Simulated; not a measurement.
Isoelectronic series with 57 electrons, each ion in its NIST ground configuration. All-electron calculation, scalar-relativistic Kohn-Sham, SCAN, spin-polarised, spherical densities, finite nucleus; open shells are filled with parallel spins first (spin-orbit coupling, left out, can overturn this in heavy ions); meta-GGA in the generalised Kohn-Sham scheme; Fermi nuclear charge, rms radius of each element as measured or else 0.836 A^(1/3) + 0.57 fm. Program: a radial shooting solver on a logarithmic mesh with Libxc functionals. Total energies (hartree) and orbital eigenvalues (hartree):

| ion | configuration | E (hartree) | 4d down | 4d up | 4p down | 4p up |
|---|---|---|---|---|---|---|
| La | [Xe] 5d1 6s2 | -8494.4667 | -3.88233 | -3.88446 | -7.50978 | -7.51166 |
| Ta16+ | [Kr] 4d10 4f11 | -15513.1777 | -20.84533 | -21.01508 | -27.63980 | -27.80862 |
| Tl24+ | [Kr] 4d10 4f11 | -19996.5428 | -37.13695 | -37.34580 | -46.11084 | -46.31841 |
| Ac32+ | [Kr] 4d10 4f11 | -25192.1771 | -57.74531 | -57.99042 | -69.33396 | -69.57738 |
| Bk40+ | [Kr] 4d10 4f11 | -31175.1173 | -82.61826 | -82.89893 | -97.36710 | -97.64641 |

Run times: 5 timed runs behind this took 0.21 to 0.59 s of wall time each (median 0.22 s), on one thread (processor not recorded).
